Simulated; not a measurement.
`[F][Sn]([F])([F])[F]` + `CNC` → `C[N](C)[Sn]([F])([F])[F]` + H–F at 400 K and 1 bar (ligand exchange at the Sn–F bond).

Computed with an electronic-structure code on PBE0-D4/def2-TZVP structures; ΔE is electronic, products minus reactants. CCSD(T)/CBS adds triple-zeta CCSD(T) − MP2 to the extrapolated MP2 energy (def2 sets, frozen cores). This one scheme is used for every species. def2 core potentials past Kr. For Sn outer-core shells are correlated without core-valence functions, which leaves a few kJ/mol of doubt a bond. Each species was taken in one conformer, which may not be the lowest.

```
                   species  CCSD(T)/CBS energy (Eh)  H − E (kJ/mol)  S (J/(mol·K))
    `[F][Sn]([F])([F])[F]`               -613.31403            49.8          351.1
                     `CNC`               -135.00321           264.6          293.2
`C[N](C)[Sn]([F])([F])[F]`               -647.91583           275.8          473.3
                       H–F               -100.39570            36.5          182.2
```

H − E and S are ideal-gas, rigid-rotor, harmonic terms from PBE0-D4/def2-TZVP, for one conformer and one mirror image of each species. 1 Eh = 2625.50 kJ/mol, R = 8.31446 J/(mol·K).

Task: By hand: ΔE, ΔH, ΔS and ΔG.

Result: ΔE = (-647.91583) + (-100.39570) − (-613.31403) − (-135.00321) = 0.00571 Eh = 15.0 kJ/mol. Δ(H − E) = 275.8 + 36.5 − 49.8 − 264.6 = -2.1, so ΔH = 12.9 kJ/mol. ΔS = 473.3 + 182.2 − 351.1 − 293.2 = 11.2 J/(mol·K). ΔG = 12.9 − 400 × (11.2)/1000 = 8.4 kJ/mol.

Task: By hand: the equilibrium constant, and the temperature at which ΔG would vanish if ΔH and ΔS stayed fixed.

Result: log₁₀ K = −ΔG/(RT ln 10) = -1.1. ΔG = 0 at ΔH/ΔS = 1152 K, though so small a ΔS makes that figure unsure.

TΔS isn't small against ΔH here. A doubt of 5 kJ/mol in ΔE shifts log₁₀ K by 0.7 here. Other conformers and mirror images would add mixing entropy, several J/(mol·K) or more a flexible species. Modes under 60 cm⁻¹, often nearly free rotors, make the harmonic entropy too high. These are equilibria of isolated gas molecules and say nothing of rates. Largest T1 diagnostic: 0.015 (customary marks: 0.02 for closed shells, 0.045 for open ones).

Wall-clock times of runs on species here (2 to 13 atoms): PBE0-D4/def2-TZVP relaxation (4 runs), 0.76 to 23 s each on 2 threads, plus one NVIDIA H100 GPU for one of the runs; PBE0-D4/def2-TZVP vibrational analysis (4 runs), 1.2 s to 1.9 min each on 2 threads, plus one NVIDIA H100 GPU for one of the runs. The processor was AMD EPYC 7R13 (where recorded). Some hosts and some GPUs were shared, and the program was a development build.
